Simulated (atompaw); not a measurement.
## Building the PAW (atompaw) potential for molybdenum (PBE, scalar-relativistic).

Mo, PAW, made with atompaw 4.2.0.5 (PBE, scalar-relativistic). Core [Kr], reference 4d5 5s0.75 5p0.25. Waves: 5s (bound): rc 3.00 bohr; 5s channel at 0.1 Ry: rc 3.00 bohr; 5p (bound): rc 3.00 bohr; 5p channel at 0.95 Ry: rc 3.00 bohr; 4d (bound): rc 1.60 bohr; 4d channel at 0.65 Ry: rc 3.00 bohr. Local part: ultrasoft scheme with l = 3 at 1 Ry, radius 2.20 bohr. Core correction: smooth core density matched at 2.15 bohr. Augmentation charge: sinc compensation charge, radius 2.50 bohr; PAW radius 3.00 bohr; waves and projectors: custom rrkj gramschmidtortho.

All-electron outer shells of the reference configuration (PBE, scalar-relativistic, ld1.x):

```tsv
shell	level (eV)	outermost node (bohr)	outermost maximum (bohr)
4s	-64.71	0.51	0.99
4p	-38.85	0.52	1.08
5s	-4.33	1.34	2.93
4d	-4.10	0.53	1.38
5p	-1.25	1.54	4.11
```

Problem. Does this generation succeed?

Solution. No. atompaw 4.2.0.5 stopped with "atompaw: The overlap operator has at least one negative eigenvalue!": the overlap operator built from these waves and projectors is not positive definite.

The atompaw run behind this lasted 8.5 s of wall time on one thread (processor not recorded).
